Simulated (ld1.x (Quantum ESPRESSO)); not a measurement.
## Before and after: TM potential for Po

polonium (Po), norm-conserving Troullier–Martins (Kleinman–Bylander form), made with ld1.x (Quantum ESPRESSO) 7.5 (LDA (PZ), scalar-relativistic). Core [Xe] 4f14 5d10, reference 6s2 6p3 (charge +1). Waves: 6s (bound): rc 1.55 bohr; 6p (bound): rc 2.10 bohr; 6d channel at -0.1 Ry: rc 1.65 bohr. Local part: all-electron potential smoothed inside 1.20 bohr (lloc = -1). Core correction: Bessel-smoothed model core, default radius (core density twice the valence density).

All-electron outer shells of the reference configuration (LDA (PZ), scalar-relativistic, ld1.x):

```json
{"shell": "6s", "level (eV)": "-25.31", "outermost node (bohr)": "0.96", "outermost maximum (bohr)": "1.77"}
{"shell": "6p", "level (eV)": "-13.22", "outermost node (bohr)": "1.10", "outermost maximum (bohr)": "2.24"}
```

Change: wave 6s (bound): rc 1.55 bohr becomes 6s (bound): rc 1.24 bohr.

Cutoffs: the cutoffs (Ry, on a coarse ladder) from which the occupation-weighted sum of valence levels, in a spherical-Bessel basis at the reference potential, stays within 10 and 1 mRy of its value at 400 Ry; they do not see the model core or the augmentation charge, which bear on the density cutoff. Errors are all-electron minus pseudo energies relative to the spin-unpolarised reference configuration.

Problem. How do hardness, ghosts and transferability respond?

Solution. Both files keep a bound ghost (d, p, s); of the 9 tests that both files solve, the error grows in 4 and shrinks in 2 by more than 15 % and 0.3 meV (median size 16.4 → 22.6 meV); the range in which the s phases agree widens (upper end 0.9 → 3.7).

```tsv
quantity	base	changed
cutoff, loose	40 Ry	160 Ry
cutoff, tight	100 Ry	over 300 Ry
loose cutoff by channel (10 mRy a level)	s 30 Ry, p 8 Ry	s 140 Ry, p 8 Ry
bound ghosts	s, p, d	s, p, d
error for 6s2 6p4, meV [ΔE -9.43 eV]	+0.7	-0.1
error for 6s2 6p2, meV [ΔE 17.28 eV]	-21	-23
error for 6s2 6p1, meV [ΔE 43.16 eV]	-98	-108
error for 6s0 6p6, meV [ΔE 14.04 eV]	-93	-388
error for 6s1 6p5, meV [ΔE 2.13 eV]	-16	-92
error for 6s2 6p4.3, meV [ΔE -10.87 eV]	0.0	-1.1
error for 6s2 6p0, meV [ΔE 78.17 eV]	-293	-324
error for 6s2 6p3 (spin-polarised), meV [ΔE -1.21 eV]	-0.7	-1.3
error for 6s2 6p4 (spin-polarised), meV [ΔE -9.87 eV]	+1.6	+0.7
s: phases at 2.31 bohr within 0.05 rad from the reference energy up to (Ry; the scan ends near 5)	0.9	3.7
p: phases at 2.31 bohr within 0.05 rad from the reference energy up to (Ry; the scan ends near 5)	2.8	2.8
d: phases at 2.31 bohr within 0.05 rad from the reference energy up to (Ry; the scan ends near 5)	1.0	1.0
```

 A true bound ghost makes a file unfit for plane-wave use even where its test errors are small: the radial tests pick states by their node count and pass the ghost by.

The phases are scanned on a grid, which can step over a narrow ghost, so a range of agreement may be shorter than given.

Run times: of two timed runs behind this, the shorter needed 2.4 s of wall time and the longer 2.5 s, on one thread (processor not recorded).
